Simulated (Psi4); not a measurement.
ClO, charge +1, triplet, geometry from GFN2-xTB (a state made from the parent by changing its charge; the spin is typed, not shown lowest); Psi4 with MP2/def2-TZVPP.

Input for Psi4:
```
memory 2 GB

molecule mol {
1 3
  Cl   -0.000000   -0.000000   -0.463141
  O     0.000000    0.000000    0.984174
}

set basis def2-tzvpp
set reference uhf
set freeze_core true

energy('mp2')
print_variables()
```

Question: Write the output that Psi4 gives for this input, abridged.

Answer: 
```
    SCF Algorithm Type (re)set to DF.

   => Loading Basis Set <=

    Name: DEF2-TZVPP
    Role: ORBITAL
    Keyword: BASIS

         ---------------------------------------------------------
                                   SCF
               by Justin Turney, Rob Parrish, Andy Simmonett
                          and Daniel G. A. Smith
                              UHF Reference
         ---------------------------------------------------------

  ==> Geometry <==

    Molecular point group: c2v
    Full point group: C_inf_v

    Geometry (in Angstrom), charge = 1, multiplicity = 3:

       Center              X                  Y                   Z               Mass
    ------------   -----------------  -----------------  -----------------  -----------------
         CL           0.000000000000     0.000000000000    -0.454238002376    34.968852682000
         O            0.000000000000     0.000000000000     0.993076997624    15.994914619570

  Running in c2v symmetry.

  Rotational constants: A = ************  B =      0.73328  C =      0.73328 [cm^-1]
  Rotational constants: A = ************  B =  21983.11781  C =  21983.11781 [MHz]
  Nuclear repulsion =   49.725250309103409

  Charge       = 1
  Multiplicity = 3
  Electrons    = 24
  Nalpha       = 13
  Nbeta        = 11

  ==> Algorithm <==

  SCF Algorithm Type is DF.
  DIIS enabled.
  MOM disabled.
  Fractional occupation disabled.
  Guess Type is SAD.
  Energy threshold   = 1.00e-08
  Density threshold  = 1.00e-08
  Integral threshold = 1.00e-12

  ==> Primary Basis <==

  Basis Set: DEF2-TZVPP
    Blend: DEF2-TZVPP
    Number of shells: 25
    Number of basis functions: 73
    Number of Cartesian functions: 84
    Spherical Harmonics?: true
    Max angular momentum: 3

   => Loading Basis Set <=

    Name: (DEF2-TZVPP AUX)
    Role: JKFIT
    Keyword: DF_BASIS_SCF

  ==> Integral Setup <==

  SCF_SUBTYPE=INCORE selected. In-core MEM_DF algorithm will be used.
  Using in-core AOs.

  ==> MemDFJK: Density-Fitted J/K Matrices <==

    J tasked:                   Yes
    K tasked:                   Yes
    wK tasked:                   No
    Algorithm:                 Core
    Schwarz Cutoff:           1E-12
    Mask sparsity (%):       0.3753
    Fitting Condition:        1E-10

   => Auxiliary Basis Set <=

  Basis Set: (DEF2-TZVPP AUX)
    Blend: DEF2-UNIVERSAL-JKFIT
    Number of shells: 63
    Number of basis functions: 205
    Number of Cartesian functions: 248
[...]
  @DF-UHF Final Energy:  -533.92491948103066
    Total Energy =                       -533.9249194810306562
[...]
 Magnitude           :                                                    0.3456659

 ------------------------------------------------------------------------------------

  //>>>>>>>>>>>>>>>>>>>>>>>>>>>>>>>>>>>//
  //               DFMP2               //
  //<<<<<<<<<<<<<<<<<<<<<<<<<<<<<<<<<<<//

   => Loading Basis Set <=

    Name: (DEF2-TZVPP AUX)
    Role: RIFIT
    Keyword: DF_BASIS_MP2

	 --------------------------------------------------------
	                          DF-MP2
	      2nd-Order Density-Fitted Moller-Plesset Theory

	        Rob Parrish, Justin Turney, Andy Simmonett,
	           Ed Hohenstein, and C. David Sherrill
	 --------------------------------------------------------

	 --------------------------------------------------------
	                 NBF =    73, NAUX =   199
	 --------------------------------------------------------
	   CLASS    FOCC     OCC    AOCC    AVIR     VIR    FVIR
	   ALPHA       6      13       7      60      60       0
	    BETA       6      11       5      62      62       0
	 --------------------------------------------------------

	-----------------------------------------------------------
	 ==================> DF-MP2 Energies <====================
	-----------------------------------------------------------
	 Reference Energy          =    -533.9249194810306562 [Eh]
	 Singles Energy            =      -0.0000000000000000 [Eh]
	 Same-Spin Energy          =      -0.1030533730695707 [Eh]
	 Opposite-Spin Energy      =      -0.2693870888839776 [Eh]
	 Correlation Energy        =      -0.3724404619535482 [Eh]
	 Total Energy              =    -534.2973599429842579 [Eh]
	-----------------------------------------------------------
	 ================> DF-SCS-MP2 Energies <==================
	-----------------------------------------------------------
	 SCS Same-Spin Scale       =       0.3333333333333333 [-]
	 SCS Opposite-Spin Scale   =       1.2000000000000000 [-]
	 SCS Same-Spin Energy      =      -0.0343511243565236 [Eh]
	 SCS Opposite-Spin Energy  =      -0.3232645066607731 [Eh]
	 SCS Correlation Energy    =      -0.3576156310172966 [Eh]
	 SCS Total Energy          =    -534.2825351120479809 [Eh]
	-----------------------------------------------------------

  Variable Map:
  ----------------------------------------------------------------------------
[...]
  Array Variable Map:
  ----------------------------------------------------------------------------
[...]
[...]
```
